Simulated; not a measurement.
A set of 12 reactions (group exchange), with CCSD(T)/CBS values in kJ/mol:

```json
{"reaction": "`C=C[SiH](O)O[SiH2]O` + `CC(O)F` → `C=C[SiH](C)O` + `O[SiH2]OC(O)F`", "ΔE": "139.6"}
{"reaction": "`Cl[Si](Cl)(Cl)I` + `FCN[SiH2]Cl` → `Cl[SiH2]N[Si](Cl)(Cl)Cl` + `FCI`", "ΔE": "11.1"}
{"reaction": "`C=C[SiH2][SiH](O)O` + `Cl[SiH2]Cl` → `C=C[SiH](Cl)Cl` + `O[SiH](O)[SiH3]`", "ΔE": "-14.4"}
{"reaction": "`FC[SiH]([SiH3])S` + `FC[SiH3]` → `FC[SiH]([SiH3])[SiH3]` + `FCS`", "ΔE": "71.4"}
{"reaction": "`FCS[SiH2]Cl` + `CC(F)I` → `FCS[SiH3]` + `CC(F)(Cl)I`", "ΔE": "166.2"}
{"reaction": "`CO[Si](N)(F)F` + `CC(Cl)[SiH2]N` → `N[SiH2][Si](N)(F)F` + `COC(C)Cl`", "ΔE": "175.6"}
{"reaction": "`OCN[SiH3]` + `C=CBCl` → `C=CB(Cl)CO` + `N[SiH3]`", "ΔE": "-37.7"}
{"reaction": "`C[CH2][Mg][CH3]` + `CSC` → `CCCSC` + `[CH3][MgH]`", "ΔE": "6.5"}
{"reaction": "`C[O][Ga]([SH])[Br]` + `CO[SiH](O)Cl` → `CO[Si](C)(O)Cl` + `[OH][Ga]([SH])[Br]`", "ΔE": "-108.3"}
{"reaction": "`CN(C)[Si]Cl` + `CCC(Cl)Cl` → `C[Si]N(C)C` + `ClCC(Cl)Cl`", "ΔE": "175.9"}
{"reaction": "`CCCC(C)C` + `[SiH3][GeH2][Cl]` → `C[CH2][GeH]([SiH3])[Cl]` + `CC(C)C`", "ΔE": "-37.6"}
{"reaction": "`CCCCCC(C)(C)C` + `CCCCCCCS` → `CCCCCCCCCCS` + `CCC(C)(C)C`", "ΔE": "-1.1"}
```

Program: an electronic-structure code. Geometries: PBE0-D4/def2-TZVP. ΔE: electronic, gas phase. CCSD(T)/CBS adds triple-zeta CCSD(T) − MP2 to the extrapolated MP2 energy (def2 sets, frozen cores). This one scheme is used for every species. DFT in def2-TZVPP. B3LYP here is the variant with VWN-RPA as its local correlation; programs differ in this. Elements past krypton have def2 core potentials. For Br, Ga, Ge, I, Mg outer-core shells are correlated without core-valence functions, which leaves a few kJ/mol of doubt a bond. Scalar relativity is left out up to krypton. One conformer a species, not always the lowest.

**Question.** Give the mean, mean absolute and largest difference (level minus CCSD(T)/CBS, kJ/mol) for: PBE-D4, r2SCAN-D4, PBE0-D4, B3LYP-D4, B2PLYP, PBE, PBE0, MP2/def2-TZVPP, SCS-MP2/def2-TZVPP, CCSD/def2-TZVPP, CCSD(T)/def2-TZVPP, SCS-MP2/def2-QZVPP, MP2/CBS(def2), CCSD/CBS(def2). (An estimate is asked.)

**Answer.** The calculation gave: 
```tsv
level	mean	mean absolute	largest
PBE-D4	-6.0	8.1	-35.3
r2SCAN-D4	-2.8	3.5	-12.5
PBE0-D4	-3.3	5.3	-20.0
B3LYP-D4	-1.2	3.3	-11.6
B2PLYP	0.3	2.4	5.8
PBE	-5.4	9.1	-37.2
PBE0	-2.7	6.1	-21.6
MP2/def2-TZVPP	0.6	2.8	8.5
SCS-MP2/def2-TZVPP	1.1	2.6	6.4
CCSD/def2-TZVPP	0.1	2.2	-6.1
CCSD(T)/def2-TZVPP	-1.2	2.6	-6.4
SCS-MP2/def2-QZVPP	2.0	2.5	8.0
MP2/CBS(def2)	1.9	4.1	10.0
CCSD/CBS(def2)	1.3	1.6	4.2
```

The largest T1 diagnostic in the set is 0.014, for `C[Si]N(C)C` (customary mark 0.02).

CCSD(T)/CBS is a level of theory with its own doubt, and the functionals carry their triple-zeta basis error, so these figures describe this set and don't rank the functionals.

Wall-clock times of runs on species here (5 to 33 atoms): PBE-D4/def2-TZVPP single point (48 runs), 0.55 to 15 s each on 2 to 11 threads, plus one NVIDIA H100 GPU for 11 of the runs; B3LYP-D4/def2-TZVPP single point (48 runs), 0.7 s to 2.3 min each on 2 to 11 threads, plus one NVIDIA H100 GPU for 11 of the runs; PBE0-D4/def2-TZVP relaxation (48 runs), 2.3 s to 2.3 min each on 2 to 11 threads, plus one NVIDIA H100 GPU for 15 of the runs; PBE0-D4/def2-TZVP vibrational analysis (31 runs), 11 s to 5.1 min each on 2 to 4 threads, plus one NVIDIA H100 GPU for 2 of the runs. They ran on various AMD EPYC, Arm Neoverse and Intel Xeon processors (where recorded). Some hosts and some GPUs were shared, so the times are rough. The program was a development build.
